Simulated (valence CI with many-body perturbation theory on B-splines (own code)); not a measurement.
**Fm LXXX: what each term of the Hamiltonian does**

Calculated by valence CI with perturbative core correlation (CI+MBPT): three valence electrons over a frozen Dirac-Fock core [Ar], a basis of 9 s, 9 p, 10 d, 8 f, 5 g, 3 h, 1 i functions for each j, with the one-electron correlation potential Σ1 (screened to all orders), the two-electron term Σ2, the three-electron term Σ3, Breit, model QED; selected single and double excitations, second order for the rest (own B-spline code, finite nucleus).

No measured spectrum was set against this ion. As an estimate, large intervals hold to a few tenths of a per cent, small ones and those within an open d or f shell to about a per cent. The list stops below the first excitations out of the core. Only levels of the ground parity were solved; by the run's estimate the other parity begins above the list, which can be wrong where configurations are misplaced.

Each rung adds one term. CI alone is the Dirac-Coulomb CI over the frozen core; QED comes last and gives the full result, which names the levels. Energies are above (3d3/2^3) J=3/2 on the same rung, in eV.

Levels are named by their leading jj configuration (3d3/2^4 stands for four electrons in 3d with j = 3/2), which in mixed levels can hold well under half, so a name can repeat and another be missing. Letters in brackets count levels of one name in rising energy.

```json
{"Level": "(3d3/2^2 3d5/2) J=5/2 [a]", "CI alone": "294.17", "+ Σ1": "294.86", "+ Σ2": "295.62", "+ Σ3": "295.63", "+ Breit": "289.62", "Full": "290.33"}
{"Level": "(3d3/2^2 3d5/2) J=3/2", "CI alone": "302.20", "+ Σ1": "302.89", "+ Σ2": "303.37", "+ Σ3": "303.50", "+ Breit": "298.33", "Full": "299.03"}
{"Level": "(3d3/2^2 3d5/2) J=9/2", "CI alone": "310.26", "+ Σ1": "310.95", "+ Σ2": "311.72", "+ Σ3": "311.71", "+ Breit": "301.33", "Full": "302.03"}
{"Level": "(3d3/2^2 3d5/2) J=7/2", "CI alone": "311.37", "+ Σ1": "312.07", "+ Σ2": "312.63", "+ Σ3": "312.64", "+ Breit": "303.71", "Full": "304.41"}
{"Level": "(3d3/2^2 3d5/2) J=1/2", "CI alone": "310.92", "+ Σ1": "311.62", "+ Σ2": "311.84", "+ Σ3": "312.01", "+ Breit": "306.16", "Full": "306.86"}
{"Level": "(3d3/2^2 3d5/2) J=5/2 [b]", "CI alone": "348.31", "+ Σ1": "349.01", "+ Σ2": "348.87", "+ Σ3": "348.91", "+ Breit": "343.57", "Full": "344.28"}
```

Question: How does the ionisation energy move along the ladder, and which term matters most?

Answer: CI alone 10868, + Σ1 10870, + Σ2 10877, + Σ3 10877, + Breit 10862, + QED 10863 eV. The largest step is Breit, -15 eV. NIST lists 10860 ± 140 eV (theoretical).

Time and hardware: the run behind this took 20 s of wall time on one thread of Intel Xeon 6975P-C (Granite Rapids). The host was shared, so the time is rough.
